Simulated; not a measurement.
Results of a calculation; reference values are marked as such.
Neutral uranium, configuration [Rn] 5f3 7s2 7d1 (not the ground configuration).

Level of theory: Dirac Kohn-Sham, BLYP, spin-unpolarised, spherical densities, finite nucleus; open shells fill j = l - 1/2 first; Fermi nuclear charge, rms radius 5.8571 fm (a radial shooting solver on a logarithmic mesh with Libxc functionals).

Energy parts (eV):
total: -763716.42
kinetic: 933868.66
electron-nucleus: -1969095.36
Hartree: 284558.89
exchange-correlation: -13048.61

Orbitals (lengths in bohr, moments of r in powers of bohr; r(90%) holds 90 % of the orbital's charge):
| orbital | occ. | eigenvalue (eV) | r(90%) |
|---|---|---|---|
| 1s1/2 | 2 | -115659.0 | 0.0253 |
| 2s1/2 | 2 | -21606.12 | 0.0895 |
| 2p1/2 | 2 | -20857.90 | 0.0775 |
| 2p3/2 | 4 | -17030.28 | 0.0910 |
| 3s1/2 | 2 | -5456.801 | 0.217 |
| 3p1/2 | 2 | -5111.319 | 0.209 |
| 3p3/2 | 4 | -4229.510 | 0.235 |
| 3d3/2 | 4 | -3673.491 | 0.210 |
| 3d5/2 | 6 | -3494.501 | 0.217 |
| 4s1/2 | 2 | -1392.805 | 0.459 |
| 4p1/2 | 2 | -1236.155 | 0.462 |
| 4p3/2 | 4 | -1006.262 | 0.513 |
| 4d3/2 | 4 | -754.3814 | 0.521 |
| 4d5/2 | 6 | -712.0874 | 0.537 |
| 4f5/2 | 6 | -381.0882 | 0.546 |
| 4f7/2 | 8 | -370.0724 | 0.554 |
| 5s1/2 | 2 | -312.3227 | 0.943 |
| 5p1/2 | 2 | -251.3673 | 0.989 |
| 5p3/2 | 4 | -196.9785 | 1.10 |
| 5d3/2 | 4 | -107.3350 | 1.27 |
| 5d5/2 | 6 | -99.2796 | 1.31 |
| 6s1/2 | 2 | -51.8163 | 2.09 |
| 6p1/2 | 2 | -34.1805 | 2.37 |
| 6p3/2 | 4 | -25.2376 | 2.72 |
| 5f5/2 | 3 | -7.8527 | 2.37 |
| 7s1/2 | 2 | -7.1324 | 5.39 |
| 5f7/2 | 0 | -7.0148 | 2.46 |
| 7d3/2 | 1 | -0.5699 | 16.9 |
| 7d5/2 | 0 | -0.5407 | 17.3 |

The highest occupied level is 7d3/2 at -0.570 eV. The configuration is held as typed, so some empty levels lie below it. The density falls to 0.001 e/bohr^3 at r = 5.05 bohr. The electron density at the nucleus is 6.137e+06 e/bohr^3. Summed over all electrons, <r^2> = 231.7 bohr^2, which gives a Langevin (diamagnetic) susceptibility term of -184 x 10^-6 cm^3/mol.

The calculation behind this took 0.32 s on one thread (processor not recorded).
